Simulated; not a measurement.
`FC[SiH2][AlH][Cl]` + `[NH2][AlH2]` → `FC[SiH2][NH][AlH2]` + `[AlH2][Cl]`  (cleavage of the Si–Al bond)

Computed with an electronic-structure code on PBE0-D4/def2-TZVP structures; ΔE is electronic, products minus reactants. CBS: MP2 limit from def2 TZ/QZ plus the TZ coupled-cluster correction, frozen cores. This one scheme is used for every species. Each species was taken in one conformer, which may not be the lowest. Close contacts that the SMILES don't draw, and that count in the energies: Al···F 2.02 Å in `FC[SiH2][AlH][Cl]`; Al···F 2.01 Å in `FC[SiH2][NH][AlH2]`.

`FC[SiH2][AlH][Cl]`:

Z-matrix (Å, degrees):
```
C
Si 1 1.927
F 1 1.486 2 102.4
H 1 1.089 2 116.6 3 112.5
H 1 1.088 2 117.6 3 -112.8
Al 2 2.444 1 79.0 3 -4.4
H 2 1.488 1 108.0 3 116.9
H 2 1.487 1 108.5 3 -125.6
Cl 6 2.116 2 114.7 1 -93.1
H 6 1.578 2 126.0 1 99.0
```

`[NH2][AlH2]`:

Cartesian coordinates in Å:
```
N 0.635 -0.536 -0.434
Al -0.561 0.474 0.383
H 0.767 -1.521 -0.270
H 1.285 -0.210 -1.132
H -1.501 -0.214 1.456
H -0.624 2.008 -0.004
```

`FC[SiH2][NH][AlH2]`:

Z-matrix (Å, degrees):
```
C
Si 1 1.920
F 1 1.456 2 106.7
H 1 1.091 2 114.0 3 -115.1
H 1 1.089 2 116.0 3 116.2
N 2 1.693 1 100.1 3 21.9
H 2 1.491 1 109.6 3 -99.6
H 2 1.491 1 105.9 3 145.4
Al 3 2.012 1 113.1 2 -36.4
H 6 1.008 2 118.6 1 -161.3
H 9 1.591 3 95.9 1 -83.4
H 9 1.587 3 105.1 1 152.3
```

`[AlH2][Cl]`:

Cartesian coordinates in Å:
```
Al 0.153 0.047 0.003
Cl -1.850 -0.573 -0.033
H 0.713 0.773 -1.278
H 0.983 -0.248 1.308
```

```csv
species,SCS-MP2/def2-TZVPP energy (Eh)
`FC[SiH2][AlH][Cl]`,-1131.53036
`[NH2][AlH2]`,-299.06906
`FC[SiH2][NH][AlH2]`,-727.68298
`[AlH2][Cl]`,-702.93922
```

Task: Work out ΔE.

Result: ΔE = (-727.68298) + (-702.93922) − (-1131.53036) − (-299.06906) = -0.02278 Eh = -14.3 kcal/mol. CCSD(T)/CBS gives -12.1 kcal/mol.

Largest T1 diagnostic among the species: 0.012.

The D4 term adds −1.0 kcal/mol with B3LYP and −0.5 kcal/mol with PBE0; it sums over pairs of atoms, weighted by their polarisabilities, and B3LYP, whose exchange is more repulsive, gets the larger term. In def2-TZVPP, CCSD(T) changes the Hartree–Fock value by +5.0 kcal/mol (the triples alone add +0.7 kcal/mol) and MP2 changes it by +3.3 kcal/mol. From PBE to PBE0 (25 % exact exchange), in def2-TZVPP and without D4, ΔE moves by −2.8 kcal/mol.

B3LYP here is the variant with VWN-RPA as its local correlation; programs differ in this.

Wall-clock times of runs on species here (4 to 12 atoms): PBE0-D4/def2-TZVPP single point (4 runs), 0.5 to 3.6 s each; PBE0-D4/def2-TZVP relaxation (4 runs), 1.8 to 36 s each; PBE0-D4/def2-TZVP vibrational analysis (2 runs), 2.9 to 46 s each; CCSD(T)/def2-TZVPP single point (4 runs), 0.85 s to 2.9 min each. They ran on 2 to 4 threads of Arm Neoverse V1 or Arm Neoverse V2 (where recorded). Some hosts were shared, so the times are rough. The program was a development build.
